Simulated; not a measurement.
Born–Oppenheimer molecular dynamics of BrH5OSi (8 atoms, charge 0, multiplicity 1). It starts at the highest image of a converged band. Of that band: Neighbouring images differ by up to 1.6 eV, so the band resolves the path poorly. A vibrational analysis at the climbing image gives one clearly imaginary mode, 608i cm⁻¹: a first-order saddle point.

The calculation used an electronic-structure code, RHF/def2-SVP.

* ensemble: NVE (velocity Verlet)
* time step: 0.5 fs
* steps asked: 200
* starting velocities drawn for: 300 K
* seed: 10663

First frame:

```xyz
8
Properties=species:S:1:pos:R:3
Si 0.094 -0.124 -0.168
H -0.114 0.020 1.552
H 1.451 0.228 -0.527
O -0.766 1.265 -0.313
H -1.710 1.279 -0.325
H -0.720 -1.228 -0.651
Br 1.441 -2.293 1.104
H 0.351 -0.678 1.567
```

(1) What does the run give?

(2) What happens to the structure?

(3) How do temperature and energy run in time?

Results:

(1) All steps were run.

| Quantity | Value |
| --- | --- |
| steps done | 200 |
| time covered | 100 fs |
| mean temperature over the second half | 2356 K |
| spread of the potential energy over the second half | 19.0 meV per atom |
| mean potential energy of the second half above the start | -199.5 meV per atom |

The conserved energy stayed within 0.59 meV per atom of its start (net change -0.5 meV per atom), so the integration is sound. The kinetic energy rose, since the run started high on the potential surface and went downhill. It ends in pieces (BrH + H4OSi), so much of that is their flight and rotation, not heat. A run of 0.1 ps of so small a system gives no equilibrium averages. The orbitals stay closed-shell, which can raise the energy where a bond breaks towards radicals; this wasn't checked here.

(2) Between its relaxed ends the band would form Si1–Br7, H2–H8 and break Si1–H2, Br7–H8. These pairs go: Si1–Br7 2.85 → 4.64 Å, H2–H8 0.84 → 4.59 Å, Si1–H2 1.74 → 1.54 Å, Br7–H8 2.00 → 1.40 Å. In the last frame they stand as before the step (other bonds may differ from the relaxed reactants and products). It ends as BrH + H4OSi. Pairs count as bonded within 1.25 times the sum of covalent radii (0.12 Å more for H–H). Another seed would give other details.

(3) 
```
time (fs)  T (K)  potential energy less start (eV)  conserved less start (meV/atom)
        0    300                             0.000                             0.00
        5    224                             0.059                             0.06
       10    432                            -0.102                             0.07
       15    431                            -0.099                             0.36
       20    738                            -0.339                             0.08
       25   1396                            -0.853                            -0.40
       30   1937                            -1.274                            -0.49
       35   1701                            -1.086                             0.00
       40   1703                            -1.084                             0.48
       45   1807                            -1.168                             0.08
       50   2562                            -1.759                            -0.59
       55   2434                            -1.658                            -0.42
       60   2061                            -1.365                             0.09
       65   2314                            -1.559                             0.34
       70   2131                            -1.419                             0.12
       75   2554                            -1.752                            -0.45
       80   2683                            -1.852                            -0.47
       85   2255                            -1.515                             0.07
       90   2277                            -1.530                             0.44
       95   2187                            -1.463                             0.10
      100   2654                            -1.830                            -0.50
```

Run time: 5.5 min on 1 thread of Arm Neoverse V2, with other jobs on the host, peak memory 0.17 GiB.
